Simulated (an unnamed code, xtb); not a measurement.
## Ranking isomers of C4H8N2Si

11 gas-phase structures of C4H8N2Si, from a drawn sample of its isomers (lower ones may exist). Each was relaxed with GFN2-xTB:

A. `Cc1cnc([SiH3])[nH]1`, a singlet
B. `Cc1nc[nH]c1[SiH3]`, a singlet
C. `Cc1cn([SiH3])cn1`, a singlet
D. `Cn1cnc([SiH3])c1`, a singlet
E. `Cc1nc([SiH3])c[nH]1`, a singlet
F. `Cc1cncn1[SiH3]`, a singlet
G. `Cc1[nH]cnc1[SiH3]`, a singlet
H. `Cc1c[nH]c([SiH3])n1`, a singlet
I. `Cn1cncc1[SiH3]`, a singlet
J. `Cc1nccn1[SiH3]`, a singlet
K. `Cn1ccnc1[SiH3]`, a singlet

Problem. Estimate their order in r2SCAN-D4/def2-SVP//GFN2-xTB energy at these geometries, lowest first.

Solution. Calculated order at r2SCAN-D4/def2-SVP//GFN2-xTB: J (0.000), C (0.031), F (0.046), E (0.280), B (0.290), H (0.335), A (0.351), G (0.382), I (0.576), D (0.676), K (0.696) eV. Less than 1 kcal/mol parts J and C; C and F; E and B; H and A; A and G; D and K, so the order within those pairs means little.

Energies above the lowest of each column, in eV; the last columns are at r2SCAN-D4/def2-SVP geometries and were run for some of them only (a dash: not run or not comparable):

```tsv
structure	GFN2-xTB	HF/STO-3G	r2SCAN-D4/def2-SVP//GFN2-xTB	r2SCAN-D4/def2-SVP	CCSD(T)/def2-SVP + ΔMP2/def2-TZVPP
J	0.000	0.000	0.000	0.000	0.000
C	0.049	0.045	0.031	0.034	0.029
F	0.033	0.026	0.046	0.043	0.048
E	0.989	0.594	0.280	0.313	0.441
B	0.936	0.680	0.290	0.299	0.440
H	0.997	0.645	0.335	–	–
A	0.969	0.597	0.351	–	–
G	1.031	0.683	0.382	–	–
I	0.901	0.808	0.576	–	–
D	1.015	0.819	0.676	–	–
K	0.984	0.838	0.696	–	–
```

Every level run on J puts it lowest or level with the lowest. CCSD(T)/def2-SVP + ΔMP2/def2-TZVPP orders those it was run on as J (0.000), C (0.029), F (0.048), B (0.440), E (0.441) eV. Less than 1 kcal/mol parts J and C; C and F; B and E, so the order within those pairs means little. Some further structures that were screened fall inside this span and aren't listed. B keeps a small imaginary mode. Frequencies (GFN2-xTB) were run for B, C, E, F, J alone. ΔMP2 is the change of the MP2 energy from the smaller to the larger basis.

Over these structures GFN2-xTB departs from r2SCAN-D4/def2-SVP//GFN2-xTB by 0.247 eV on average once a common shift is removed. The r2SCAN-D4/def2-SVP//GFN2-xTB energy: about 8.2 s on a shared host (unnamed code, xtb 6.7.1).

Hardware for the timed runs behind this: 2 threads of Intel Xeon at 2.5 GHz (Skylake/Cascade Lake). The machines were shared with other jobs. The unnamed code was a development build.
